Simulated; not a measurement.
Reaction (ligand exchange at the Si–O bond): `[SiH3]OC1=CC1` + `C=C(N)Br` → `C=C(Br)N[SiH3]` + `OC1=CC1`

Computed with an electronic-structure code on PBE0-D4/def2-TZVP structures; ΔE is electronic, products minus reactants. CCSD(T)/CBS adds triple-zeta CCSD(T) − MP2 to the extrapolated MP2 energy (def2 sets, frozen cores). DFT in def2-TZVPP. For Br outer-core shells are correlated without core-valence functions, which leaves a few kJ/mol of doubt a bond. Scalar relativity is left out up to krypton. One conformer a species, not always the lowest.

```csv
level,ΔE (kcal/mol)
ωB97M-V,7.5
SCS-MP2/def2-TZVPP,8.5
SCS-MP2/def2-QZVPP,8.3
CCSD/CBS(def2),8.0
```

What does CCSD(T)/CBS give? (Best estimate.)

The program gave: +7.6 kcal/mol. The listed levels differ from it by -0.1, 0.9, 0.7, 0.4 kcal/mol.

Largest T1 diagnostic among the species: 0.012.

In def2-TZVPP, CCSD(T) changes the Hartree–Fock value by −2.6 kcal/mol (the triples alone add −0.4 kcal/mol) and MP2 changes it by −2.8 kcal/mol.

CCSD(T)/CBS has its own doubt, a few kJ/mol and more with outer-core shells, so smaller differences from it don't rank the levels.

Wall times of runs on species here (8 to 11 atoms): PBE0-D4/def2-TZVPP single point (4 runs), 1.8 to 7 s each; CCSD(T)/def2-TZVPP single point (4 runs), 33 s to 5.9 min each. They ran on 2 to 4 threads of Arm Neoverse V1 or Arm Neoverse V2. The hosts were shared with other jobs. The program was a development build.
